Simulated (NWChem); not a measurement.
Ga2Cl2F4; SMILES of its parts [F][Ga]([F])[Cl].[F][Ga]([F])[Cl]

```xyz
8

Ga     0.0000    -1.6115    -0.0004
Ga     0.0000     1.6115    -0.0004
Cl     1.6644     0.0000     0.0031
F      0.0000    -2.4426     1.5202
F      0.0000    -2.4356    -1.5247
Cl    -1.6644     0.0000     0.0031
F      0.0000     2.4426     1.5202
F      0.0000     2.4356    -1.5247
```
Atoms are numbered in this order, from 1.

Program: NWChem. The geometry was optimised at PBE0/def2-SVP. Level PBE/def2-SVP: energy and gradient on several grids; changes count from the extra-fine grid, which is no exact limit either.

Which is the coarsest grid (fine; coarse; xfine; xcoarse; medium) from which on the energy stays within 500 μHa and each gradient component within 500 μHa/bohr of xfine?

medium.
```csv
grid,size of the energy change (μHa),largest change of a gradient component (μHa/bohr)
xcoarse,30000,7000
coarse,200,900
medium,< 10,80
fine,< 10,< 30
xfine,< 10,< 30
```
